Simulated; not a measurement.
Born–Oppenheimer molecular dynamics of CH9AlFNO (14 atoms, charge 0, multiplicity 1). It starts from a rough guess of a transition structure, not a stationary point.

Theory: UKS r2SCAN/STO-3G.

| Quantity | Value |
| --- | --- |
| ensemble | NVE (velocity Verlet) |
| time step | 0.5 fs |
| steps asked | 150 |
| starting velocities drawn for | 300 K |
| seed | 285772 |

Frames 0.5 fs apart, positions in Å, forces in eV/Å.

Velocities at 20 fs (Å/ps):

```
Al 4.42 6.41 16.18
H 16.83 3.02 -9.96
C 0.76 7.14 1.55
O -1.70 -3.88 -11.63
H -24.72 -5.94 -7.18
F -2.69 -8.70 -13.22
H -48.70 -29.36 -2.44
N 0.55 -3.67 -5.44
H -4.14 25.74 -24.98
H 10.20 39.56 -37.29
H 1.19 -21.00 -9.90
H -18.69 -6.09 93.17
H 7.55 14.50 34.22
H 3.24 -0.34 22.35
```

```xyz
14
Properties=species:S:1:pos:R:3:forces:R:3 time_fs=20 energy_less_start_eV=-1.492 T=1260
Al -0.693 -0.113 -0.689 4.26 0.38 0.51
H 1.220 -0.188 -0.689 -2.43 0.56 0.34
C -1.290 -1.847 -0.130 -0.80 -0.16 0.26
O -1.046 0.464 -2.287 -1.68 1.96 1.02
H 0.381 1.272 1.067 0.23 -0.32 -0.15
F -0.658 1.179 0.658 -0.42 -1.00 -0.92
H 1.815 0.690 0.236 -0.86 -0.96 -0.93
N 1.691 1.210 1.193 -1.78 0.10 -1.69
H -0.461 -2.353 0.344 0.58 -0.40 0.18
H -1.652 -2.533 -0.920 0.27 0.57 0.06
H -2.076 -1.865 0.636 -0.16 0.24 -0.01
H -1.678 1.300 -2.033 1.14 -1.44 -0.76
H 2.215 2.072 1.141 0.88 1.83 0.05
H 2.174 0.616 1.838 0.79 -1.37 2.04
14
Properties=species:S:1:pos:R:3:forces:R:3 time_fs=20.5 energy_less_start_eV=-1.526 T=1282
Al -0.690 -0.109 -0.681 4.16 0.28 0.08
H 1.226 -0.186 -0.693 -2.42 0.58 0.43
C -1.290 -1.843 -0.129 -1.06 0.07 -0.14
O -1.047 0.462 -2.293 -1.86 2.18 1.56
H 0.369 1.268 1.063 0.58 -0.25 -0.01
F -0.660 1.174 0.651 -0.59 -0.89 -0.84
H 1.789 0.674 0.234 -0.62 -0.85 -0.95
N 1.691 1.208 1.190 -1.47 0.17 -1.11
H -0.462 -2.341 0.332 0.92 -0.68 0.37
H -1.647 -2.512 -0.939 0.30 0.57 0.18
H -2.075 -1.875 0.631 -0.25 0.24 0.08
H -1.686 1.295 -1.988 1.32 -1.65 -1.06
H 2.220 2.081 1.158 0.56 1.25 -0.10
H 2.176 0.614 1.852 0.43 -1.01 1.53
14
Properties=species:S:1:pos:R:3:forces:R:3 time_fs=21 energy_less_start_eV=-1.550 T=1297
Al -0.687 -0.106 -0.673 4.03 0.17 -0.37
H 1.225 -0.182 -0.697 -2.38 0.59 0.52
C -1.290 -1.839 -0.128 -1.23 0.27 -0.46
O -1.048 0.461 -2.299 -1.94 2.26 2.08
H 0.359 1.264 1.059 0.91 -0.18 0.13
F -0.661 1.170 0.644 -0.76 -0.77 -0.76
H 1.762 0.657 0.230 -0.38 -0.71 -0.91
N 1.691 1.207 1.187 -0.98 0.21 -0.45
H -0.461 -2.330 0.320 1.17 -0.90 0.52
H -1.641 -2.490 -0.957 0.32 0.55 0.28
H -2.075 -1.885 0.626 -0.32 0.24 0.15
H -1.691 1.286 -1.945 1.40 -1.72 -1.35
H 2.226 2.094 1.175 0.16 0.55 -0.25
H 2.180 0.610 1.869 -0.01 -0.54 0.87
14
Properties=species:S:1:pos:R:3:forces:R:3 time_fs=21.5 energy_less_start_eV=-1.555 T=1300
Al -0.684 -0.103 -0.665 3.86 0.05 -0.81
H 1.219 -0.177 -0.699 -2.30 0.58 0.60
C -1.290 -1.836 -0.128 -1.26 0.42 -0.66
O -1.050 0.460 -2.304 -1.92 2.22 2.57
H 0.350 1.260 1.056 1.19 -0.10 0.27
F -0.663 1.165 0.637 -0.89 -0.64 -0.66
H 1.734 0.637 0.223 -0.15 -0.55 -0.81
N 1.690 1.205 1.184 -0.48 0.22 0.19
H -0.457 -2.322 0.310 1.28 -1.04 0.58
H -1.634 -2.467 -0.974 0.32 0.49 0.36
H -2.076 -1.894 0.622 -0.36 0.23 0.20
H -1.692 1.273 -1.905 1.39 -1.67 -1.60
H 2.233 2.107 1.191 -0.23 -0.16 -0.41
H 2.183 0.604 1.888 -0.45 -0.06 0.18
14
Properties=species:S:1:pos:R:3:forces:R:3 time_fs=22 energy_less_start_eV=-1.543 T=1293
Al -0.681 -0.100 -0.657 3.66 -0.07 -1.24
H 1.208 -0.171 -0.700 -2.18 0.57 0.67
C -1.290 -1.832 -0.127 -1.12 0.49 -0.72
O -1.051 0.459 -2.308 -1.81 2.07 3.00
H 0.344 1.255 1.053 1.40 -0.01 0.39
F -0.664 1.160 0.630 -0.98 -0.49 -0.54
H 1.706 0.616 0.214 0.06 -0.37 -0.67
N 1.690 1.203 1.181 -0.05 0.18 0.73
H -0.451 -2.316 0.301 1.22 -1.07 0.57
H -1.626 -2.443 -0.991 0.30 0.41 0.40
H -2.078 -1.902 0.618 -0.38 0.21 0.23
H -1.690 1.256 -1.869 1.28 -1.51 -1.79
H 2.239 2.121 1.207 -0.57 -0.78 -0.56
H 2.186 0.599 1.908 -0.83 0.36 -0.45
14
Properties=species:S:1:pos:R:3:forces:R:3 time_fs=22.5 energy_less_start_eV=-1.524 T=1281
Al -0.677 -0.096 -0.649 3.41 -0.20 -1.66
H 1.191 -0.163 -0.699 -2.02 0.55 0.73
C -1.291 -1.828 -0.127 -0.84 0.49 -0.66
O -1.054 0.458 -2.313 -1.62 1.83 3.35
H 0.342 1.251 1.051 1.55 0.07 0.47
F -0.666 1.155 0.623 -1.00 -0.33 -0.38
H 1.678 0.594 0.204 0.26 -0.18 -0.51
N 1.690 1.202 1.178 0.26 0.10 1.13
H -0.441 -2.312 0.294 0.98 -1.00 0.47
H -1.618 -2.418 -1.007 0.26 0.30 0.41
H -2.081 -1.910 0.614 -0.36 0.19 0.22
H -1.685 1.236 -1.837 1.09 -1.25 -1.93
H 2.243 2.132 1.221 -0.85 -1.27 -0.70
H 2.186 0.594 1.927 -1.13 0.69 -0.97
14
Properties=species:S:1:pos:R:3:forces:R:3 time_fs=23 energy_less_start_eV=-1.506 T=1269
Al -0.673 -0.093 -0.641 3.14 -0.33 -2.05
H 1.170 -0.154 -0.697 -1.80 0.51 0.78
C -1.292 -1.824 -0.126 -0.44 0.44 -0.48
O -1.056 0.458 -2.317 -1.35 1.49 3.62
H 0.344 1.246 1.050 1.60 0.14 0.53
F -0.668 1.151 0.616 -0.95 -0.16 -0.18
H 1.651 0.572 0.192 0.42 0.01 -0.35
N 1.689 1.200 1.175 0.42 -0.01 1.38
H -0.429 -2.311 0.288 0.62 -0.85 0.33
H -1.609 -2.392 -1.021 0.20 0.18 0.40
H -2.084 -1.918 0.611 -0.30 0.17 0.19
H -1.678 1.213 -1.810 0.82 -0.90 -1.99
H 2.246 2.141 1.233 -1.04 -1.60 -0.82
H 2.184 0.591 1.943 -1.33 0.92 -1.35
14
Properties=species:S:1:pos:R:3:forces:R:3 time_fs=23.5 energy_less_start_eV=-1.493 T=1261
Al -0.668 -0.090 -0.633 2.82 -0.47 -2.41
H 1.144 -0.144 -0.693 -1.53 0.46 0.80
C -1.293 -1.820 -0.126 0.02 0.34 -0.24
O -1.058 0.458 -2.320 -1.00 1.08 3.78
H 0.349 1.242 1.051 1.59 0.21 0.55
F -0.670 1.146 0.609 -0.84 0.04 0.06
H 1.625 0.550 0.180 0.56 0.19 -0.20
N 1.689 1.198 1.173 0.44 -0.16 1.49
H -0.416 -2.312 0.282 0.18 -0.66 0.15
H -1.599 -2.365 -1.035 0.13 0.04 0.36
H -2.089 -1.925 0.609 -0.23 0.15 0.13
H -1.668 1.187 -1.787 0.46 -0.46 -1.97
H 2.246 2.145 1.243 -1.15 -1.78 -0.91
H 2.179 0.590 1.956 -1.45 1.03 -1.59
14
Properties=species:S:1:pos:R:3:forces:R:3 time_fs=24 energy_less_start_eV=-1.482 T=1254
Al -0.664 -0.087 -0.626 2.46 -0.62 -2.73
H 1.114 -0.133 -0.686 -1.20 0.40 0.81
C -1.294 -1.816 -0.126 0.48 0.22 0.02
O -1.061 0.458 -2.323 -0.58 0.59 3.84
H 0.358 1.238 1.053 1.51 0.26 0.53
F -0.672 1.141 0.602 -0.68 0.25 0.33
H 1.600 0.528 0.167 0.66 0.35 -0.06
N 1.689 1.196 1.171 0.34 -0.34 1.47
H -0.402 -2.314 0.277 -0.28 -0.45 -0.02
H -1.589 -2.339 -1.048 0.05 -0.10 0.31
H -2.094 -1.932 0.607 -0.13 0.14 0.05
H -1.658 1.160 -1.770 0.03 0.06 -1.87
H 2.244 2.146 1.252 -1.18 -1.80 -0.98
H 2.170 0.591 1.966 -1.48 1.05 -1.69
14
Properties=species:S:1:pos:R:3:forces:R:3 time_fs=24.5 energy_less_start_eV=-1.468 T=1244
Al -0.659 -0.084 -0.619 2.05 -0.77 -3.02
H 1.082 -0.120 -0.678 -0.81 0.31 0.78
C -1.294 -1.812 -0.126 0.90 0.09 0.27
O -1.064 0.459 -2.325 -0.11 0.06 3.78
H 0.370 1.235 1.056 1.38 0.31 0.49
F -0.674 1.136 0.595 -0.50 0.47 0.62
H 1.576 0.507 0.154 0.73 0.49 0.06
N 1.689 1.195 1.168 0.12 -0.53 1.31
H -0.389 -2.318 0.272 -0.70 -0.25 -0.17
H -1.580 -2.312 -1.060 -0.02 -0.23 0.25
H -2.099 -1.938 0.605 -0.02 0.13 -0.05
H -1.647 1.134 -1.756 -0.45 0.62 -1.67
H 2.238 2.142 1.257 -1.13 -1.67 -1.01
H 2.158 0.595 1.971 -1.43 0.96 -1.65
14
Properties=species:S:1:pos:R:3:forces:R:3 time_fs=25 energy_less_start_eV=-1.441 T=1226
Al -0.654 -0.081 -0.612 1.58 -0.91 -3.28
H 1.048 -0.107 -0.668 -0.34 0.22 0.74
C -1.295 -1.808 -0.126 1.25 -0.02 0.48
O -1.067 0.459 -2.326 0.39 -0.49 3.62
H 0.386 1.233 1.060 1.21 0.35 0.43
F -0.677 1.131 0.588 -0.32 0.71 0.92
H 1.554 0.488 0.141 0.76 0.61 0.16
N 1.689 1.193 1.167 -0.21 -0.75 1.03
H -0.377 -2.322 0.267 -1.06 -0.07 -0.28
H -1.570 -2.287 -1.071 -0.10 -0.35 0.21
H -2.104 -1.944 0.603 0.09 0.13 -0.14
H -1.637 1.109 -1.747 -0.96 1.19 -1.40
H 2.230 2.134 1.261 -1.00 -1.39 -1.02
H 2.142 0.602 1.973 -1.30 0.78 -1.47
14
Properties=species:S:1:pos:R:3:forces:R:3 time_fs=25.5 energy_less_start_eV=-1.393 T=1195
Al -0.649 -0.078 -0.606 1.05 -1.05 -3.52
H 1.012 -0.093 -0.656 0.18 0.11 0.66
C -1.295 -1.804 -0.126 1.51 -0.12 0.62
O -1.069 0.459 -2.328 0.88 -1.01 3.41
H 0.405 1.232 1.065 1.03 0.39 0.36
F -0.679 1.127 0.581 -0.15 0.96 1.23
H 1.534 0.469 0.129 0.78 0.71 0.25
N 1.689 1.191 1.165 -0.64 -0.99 0.61
H -0.368 -2.326 0.260 -1.34 0.06 -0.35
H -1.560 -2.262 -1.083 -0.17 -0.45 0.18
H -2.109 -1.950 0.600 0.19 0.13 -0.23
H -1.630 1.086 -1.741 -1.45 1.72 -1.09
H 2.219 2.122 1.262 -0.78 -0.95 -1.00
H 2.123 0.610 1.970 -1.09 0.49 -1.13
```

Of the whole run (75 fs, mean temperature of the second half 1005 K): The conserved energy stayed within 0.55 meV per atom of its start (net change -0.34 meV per atom), so the integration is sound. The kinetic energy rose, since the run started high on the potential surface and went downhill. It ends in pieces (CH6AlFO + H3N), so much of that is their flight and rotation, not heat. A run of 0.075 ps of so small a system gives no equilibrium averages. The orbitals were unrestricted but ended closed-shell. Limits of this set-up: minimal basis.

Time of the run: 8.9 min on 1 thread of Intel(R) Xeon(R) 6975P-C (Granite Rapids) (shared host), peak memory 0.2 GiB.
